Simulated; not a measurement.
`[F][Zn][Br]` + `O[SiH3]` → `[F][Zn][O][SiH3]` + HBr at 700 K and 1 bar (ligand exchange at a Zn–Br bond).

Computed with an electronic-structure code on PBE0-D4/def2-TZVP structures; ΔE is electronic, products minus reactants. CCSD(T)/CBS adds triple-zeta CCSD(T) − MP2 to the extrapolated MP2 energy (def2 sets, frozen cores). For Br outer-core shells are correlated without core-valence functions, which leaves a few kJ/mol of doubt a bond. Scalar relativity is left out up to krypton. One conformer a species, not always the lowest.

| species | CCSD(T)/CBS energy (Eh) | H − E (kJ/mol) | S (J/(mol·K)) |
| --- | --- | --- | --- |
| `[F][Zn][Br]` | -4451.58211 | 44.8 | 332.5 |
| `O[SiH3]` | -366.69042 | 144.6 | 321.6 |
| `[F][Zn][O][SiH3]` | -2244.31866 | 144.8 | 440.2 |
| HBr | -2573.91920 | 36.5 | 223.7 |

H − E and S are ideal-gas, rigid-rotor, harmonic terms from PBE0-D4/def2-TZVP, for one conformer and one mirror image of each species. 1 Eh = 2625.50 kJ/mol, R = 8.31446 J/(mol·K).

**Question.** By hand: ΔE, ΔH, ΔS and ΔG.

**Answer.** ΔE = (-2244.31866) + (-2573.91920) − (-4451.58211) − (-366.69042) = 0.03467 Eh = 91.0 kJ/mol. Δ(H − E) = 144.8 + 36.5 − 44.8 − 144.6 = -8.1, so ΔH = 82.9 kJ/mol. ΔS = 440.2 + 223.7 − 332.5 − 321.6 = 9.8 J/(mol·K). ΔG = 82.9 − 700 × (9.8)/1000 = 76.0 kJ/mol.

**Question.** By hand: the equilibrium constant, and the temperature at which ΔG would vanish if ΔH and ΔS stayed fixed.

**Answer.** log₁₀ K = −ΔG/(RT ln 10) = -5.7. ΔG = 0 at ΔH/ΔS = 8459 K, far beyond where these terms or the molecules hold.

The number of gas molecules stays the same, so ΔS is small and ΔH decides. A doubt of 5 kJ/mol in ΔE shifts log₁₀ K by 0.4 here. Other conformers and mirror images would add mixing entropy, several J/(mol·K) or more a flexible species. Modes under 60 cm⁻¹, often nearly free rotors, make the harmonic entropy too high. These are equilibria of isolated gas molecules and say nothing of rates. Largest T1 diagnostic: 0.017 (customary marks: 0.02 for closed shells, 0.045 for open ones).

Wall-clock times of runs on species here (2 to 7 atoms): PBE0-D4/def2-TZVP relaxation (4 runs), 2.5 to 35 s each; PBE0-D4/def2-TZVP vibrational analysis (4 runs), 3.5 to 75 s each. They ran on 2 to 4 threads of AMD EPYC 7R13 or Arm Neoverse V1 (where recorded). Some hosts were shared, and the program was a development build.
